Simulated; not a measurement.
# Nudged elastic band run: BF₂H₃OSi

The input (input.yaml):

```yaml
crystal:
  periodic: [false, false, false]
  atoms:
    - { symbol: B, position_ang: [-1.128388, 0.996741, 0.176278] }
    - { symbol: Si, position_ang: [0.356685, -0.261713, -0.333184] }
    - { symbol: O, position_ang: [0.812323, -1.165542, 1.008108] }
    - { symbol: F, position_ang: [-0.177722, -1.248513, -1.558971] }
    - { symbol: F, position_ang: [1.711156, 0.463366, -0.961544] }
    - { symbol: H, position_ang: [-1.105534, 2.165687, -0.129375] }
    - { symbol: H, position_ang: [-2.076744, 0.566943, 0.789769] }
    - { symbol: H, position_ang: [1.700425, -1.574069, 0.953019] }
basis:
  gaussian: { orbitals: cc-pVDZ }
hamiltonian:
  xc: blyp
neb:
  order_check: false
  images: 9
  f_tol: 0.05
  max_iterations: 60
  initial_path: linear
  final_atoms:
    - { symbol: B, position_ang: [-1.12961255, 0.99558205, 0.17588213] }
    - { symbol: Si, position_ang: [0.42124229, -0.19332396, -0.3009816] }
    - { symbol: O, position_ang: [0.75672726, -1.22630188, 0.98134252] }
    - { symbol: F, position_ang: [0.21201437, -1.10871113, -1.66991668] }
    - { symbol: F, position_ang: [1.73520003, 0.76236617, -0.65062178] }
    - { symbol: H, position_ang: [-2.04600297, 1.18307317, -0.58922382] }
    - { symbol: H, position_ang: [-1.13376243, 1.55355898, 1.24773664] }
    - { symbol: H, position_ang: [1.27639499, -2.02334339, 0.74988258] }
```

Command:

```bash
$ dft run input.yaml --threads 1 --pin off --max-ram 2048MiB --backend cpu --events-out ev --progress --plain --runs-dir out
```

Output, in part (warnings, iteration lines, the closing report on the highest movable image, with atoms numbered from 0):

```
NEB end point (image 0): max|allowed force component| = 1.344e-2 eV/Å (the criterion of neb.relax_end_points is 1.000e-2)
NEB end point (image 10): max|allowed force component| = 4.704e-3 eV/Å (the criterion of neb.relax_end_points is 1.000e-2)
NEB iter   1: max|band force component| = 9.393e0 eV/Å  barrier→ = 2.2560 eV  barrier← = 2.2560 eV  Δτ_max = 0.1737 Å  (296 SCF iters)
NEB iter   2: max|band force component| = 2.224e0 eV/Å  barrier→ = 0.2571 eV  barrier← = 0.2571 eV  Δτ_max = 0.0883 Å  (259 SCF iters)
NEB iter   3: max|band force component| = 8.763e-1 eV/Å  barrier→ = 0.0534 eV  barrier← = 0.0534 eV  Δτ_max = 0.0726 Å  (256 SCF iters)
NEB iter   4: max|band force component| = 3.092e-1 eV/Å  barrier→ = 0.0180 eV  barrier← = 0.0180 eV  CI = image 3  Δτ_max = 0.0355 Å  (256 SCF iters)
NEB iter   5: max|band force component| = 3.699e-2 eV/Å  barrier→ = 0.0100 eV  barrier← = 0.0100 eV  CI = image 5  Δτ_max = 0.0000 Å  (504 SCF iters)
Total energy: -16085.49904211 eV, -591.1311866547 hartree
Atom 0 at    -1.084106     1.054605     0.219635 Å, force     0.035882    -0.020407    -0.000028 eV/Å
Atom 1 at     0.379594    -0.229666    -0.294742 Å, force    -0.001705    -0.006499     0.004121 eV/Å
Atom 2 at     0.689047    -1.342990     0.922764 Å, force     0.003745    -0.007340     0.007259 eV/Å
Atom 3 at    -0.013227    -1.033230    -1.695611 Å, force     0.000067    -0.000700    -0.005736 eV/Å
Atom 4 at     1.777119     0.589509    -0.666842 Å, force    -0.000211     0.002338    -0.001424 eV/Å
Atom 5 at    -1.409106     1.915099    -0.562508 Å, force    -0.012867     0.018189    -0.015420 eV/Å
Atom 6 at    -1.640228     0.985991     1.288823 Å, force    -0.018297     0.003194     0.016758 eV/Å
Atom 7 at     1.393108    -1.996418     0.732581 Å, force    -0.006614     0.011226    -0.005531 eV/Å
Dipole moment:    -0.067124    -0.057936     0.209144 e Å
```

The forces met the threshold. Another band between the same ends (9 images) ends at a top of the same energy, where a vibrational analysis finds 1 clearly imaginary mode.

Final band (atoms are numbered from 1 in the order of the input):

```json
{"image": "0", "path coordinate (Å)": "0.00", "energy (eV)": "0.000", "dihedral H7–B1–Si2–F4 (°)": "73"}
{"image": "1", "path coordinate (Å)": "0.25", "energy (eV)": "0.001", "dihedral H7–B1–Si2–F4 (°)": "82"}
{"image": "2", "path coordinate (Å)": "0.49", "energy (eV)": "0.003", "dihedral H7–B1–Si2–F4 (°)": "92"}
{"image": "3", "path coordinate (Å)": "0.74", "energy (eV)": "0.006", "dihedral H7–B1–Si2–F4 (°)": "102"}
{"image": "4", "path coordinate (Å)": "0.98", "energy (eV)": "0.009", "dihedral H7–B1–Si2–F4 (°)": "112"}
{"image": "5", "path coordinate (Å)": "1.21", "energy (eV)": "0.010", "dihedral H7–B1–Si2–F4 (°)": "122"}
{"image": "6", "path coordinate (Å)": "1.45", "energy (eV)": "0.009", "dihedral H7–B1–Si2–F4 (°)": "132"}
{"image": "7", "path coordinate (Å)": "1.69", "energy (eV)": "0.007", "dihedral H7–B1–Si2–F4 (°)": "142"}
{"image": "8", "path coordinate (Å)": "1.93", "energy (eV)": "0.003", "dihedral H7–B1–Si2–F4 (°)": "152"}
{"image": "9", "path coordinate (Å)": "2.17", "energy (eV)": "0.001", "dihedral H7–B1–Si2–F4 (°)": "161"}
{"image": "10", "path coordinate (Å)": "2.41", "energy (eV)": "0.000", "dihedral H7–B1–Si2–F4 (°)": "170"}
```

Time of the run: 3.8 min on 1 CPU thread of a shared host.
